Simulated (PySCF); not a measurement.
Isomers of C7H13FSi, mass 144.077 u with the commonest isotopes. Method: PBE0/pcSseg-1 in PySCF (dipole) on a GFN2-xTB geometry, gas phase. One conformer each, none proved a minimum here; rigid rotors.

Question: Order these by out-of-plane moment Σ m c² = (Ia + Ib − Ic)/2, largest first.
A. `[CH2:1]=[C:2]=[CH:3][C@H:4]([CH2:5][F:6])[CH2:7][SiH2:8][CH3:9]` with C2–C3–C4–C5 -123°, C3–C4–C5–F6 164°, C3–C4–C7–Si8 178°, C4–C7–Si8–C9 164°
B. `[CH2:1]=[C:2]=[CH:3][Si@@H:4]([CH2:5][F:6])[CH2:7][CH2:8][CH3:9]` with C2–C3–Si4–C5 11°, C3–Si4–C5–F6 -66°, C3–Si4–C7–C8 92°, Si4–C7–C8–C9 -63°
C. `[CH2:1]=[C:2]=[CH:3][C@H:4]([CH2:5][F:6])[SiH2:7][CH2:8][CH3:9]` with C2–C3–C4–C5 -127°, C3–C4–C5–F6 -69°, C3–C4–Si7–C8 -64°, C4–Si7–C8–C9 -176°

Answer: A (35.35 u·Å²), B (34.44 u·Å²), C (30.49 u·Å²).

Question: Order these by dipole moment, smallest first.
A. `[CH2:1]=[C:2]=[CH:3][C@H:4]([CH2:5][F:6])[CH2:7][SiH2:8][CH3:9]` with C2–C3–C4–C5 -123°, C3–C4–C5–F6 164°, C3–C4–C7–Si8 178°, C4–C7–Si8–C9 164°
B. `[CH2:1]=[C:2]=[CH:3][Si@@H:4]([CH2:5][F:6])[CH2:7][CH2:8][CH3:9]` with C2–C3–Si4–C5 11°, C3–Si4–C5–F6 -66°, C3–Si4–C7–C8 92°, Si4–C7–C8–C9 -63°
C. `[CH2:1]=[C:2]=[CH:3][C@H:4]([CH2:5][F:6])[SiH2:7][CH2:8][CH3:9]` with C2–C3–C4–C5 -127°, C3–C4–C5–F6 -69°, C3–C4–Si7–C8 -64°, C4–Si7–C8–C9 -176°

Answer: A (1.84 D), C (1.98 D), B (2.24 D).

Question: Order these by rotational constant B, largest first.
A. `[CH2:1]=[C:2]=[CH:3][C@H:4]([CH2:5][F:6])[CH2:7][SiH2:8][CH3:9]` with C2–C3–C4–C5 -123°, C3–C4–C5–F6 164°, C3–C4–C7–Si8 178°, C4–C7–Si8–C9 164°
B. `[CH2:1]=[C:2]=[CH:3][Si@@H:4]([CH2:5][F:6])[CH2:7][CH2:8][CH3:9]` with C2–C3–Si4–C5 11°, C3–Si4–C5–F6 -66°, C3–Si4–C7–C8 92°, Si4–C7–C8–C9 -63°
C. `[CH2:1]=[C:2]=[CH:3][C@H:4]([CH2:5][F:6])[SiH2:7][CH2:8][CH3:9]` with C2–C3–C4–C5 -127°, C3–C4–C5–F6 -69°, C3–C4–Si7–C8 -64°, C4–Si7–C8–C9 -176°

Answer: C (972.4 MHz), B (767.5 MHz), A (668.9 MHz).

```json
{"SMILES": "C=C=C[C@H](CF)[SiH2]CC", "point group": "C1", "Ia (u·Å²)": "400.94", "Ib (u·Å²)": "519.70", "Ic (u·Å²)": "859.66", "κ": "0.14", "μa (D)": "0.24", "μb (D)": "1.28", "μc (D)": "1.49"}
{"SMILES": "C=C=C[C@H](CF)C[SiH2]C", "point group": "C1", "Ia (u·Å²)": "262.01", "Ib (u·Å²)": "755.57", "Ic (u·Å²)": "946.88", "κ": "-0.81", "μa (D)": "1.17", "μb (D)": "1.05", "μc (D)": "0.95"}
{"SMILES": "C=C=C[Si@@H](CF)CCC", "point group": "C1", "Ia (u·Å²)": "260.90", "Ib (u·Å²)": "658.50", "Ic (u·Å²)": "850.51", "κ": "-0.74", "μa (D)": "1.77", "μb (D)": "0.20", "μc (D)": "1.36"}
```

Run times: 3 timed runs behind this (PBE0/pcSseg-1 NMR shielding; inputs of 22 atoms) needed 45 to 88 s of wall time each, on one thread of Arm Neoverse N1 or Arm Neoverse V2. The hosts were shared with other jobs.
